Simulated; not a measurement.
All-electron atom: neutral meitnerium in [Rn] 5f14 6d7 7s2 (a chosen configuration; the ground configuration is not known). Method: scalar-relativistic Kohn-Sham, SCAN, spin-polarised, spherical densities, finite nucleus; open shells are filled with parallel spins first (spin-orbit coupling, left out, can overturn this in heavy ions); meta-GGA in the generalised Kohn-Sham scheme; Fermi nuclear charge, rms radius 6.02 fm (estimated from 0.836 A^(1/3) + 0.57 fm); computed with a radial shooting solver on a logarithmic mesh with Libxc functionals.

Normalised radial functions P(r) = r R(r), r in bohr:

```
   r/bohr * 5f up, o 7s down, + 6d down (the largest magnitude, 1.24, reaches the edge; | marks zero, & curves that meet)
 0.001012                             &o
 0.001609                             &o
 0.002579                             &o
 0.004135                             &o
 0.006577                             &o
  0.01054                             &
  0.01677                            o*+
  0.02688                           o *+
   0.0431                            o|* +
  0.06855                             | o &
   0.1099                             |&         *
   0.1762                        +o   |               *
   0.2802                          +  |o    *
   0.4492           *                 |   o  +
   0.7145  *                   o      | +
    1.145              *+            o|
    1.836             +           *   |             o
    2.921                    +        *            o
    4.682                          +  *    o
    7.447                             &o
```

5f up: eigenvalue -50.331 eV, 1 radial node at r = 0.316 bohr, <r> = 0.776 bohr, 90 % of the charge inside 1.18 bohr. 7s down: eigenvalue -8.083 eV, 6 radial nodes at r = 0.0108, 0.0470, 0.122, 0.264, 0.540, 1.19 bohr, <r> = 2.68 bohr, 90 % of the charge inside 3.96 bohr. 6d down: eigenvalue -5.450 eV, 3 radial nodes at r = 0.123, 0.315, 0.751 bohr, <r> = 1.99 bohr, 90 % of the charge inside 3.10 bohr.

Cost: the run behind this needed 0.39 s on one thread (processor not recorded).
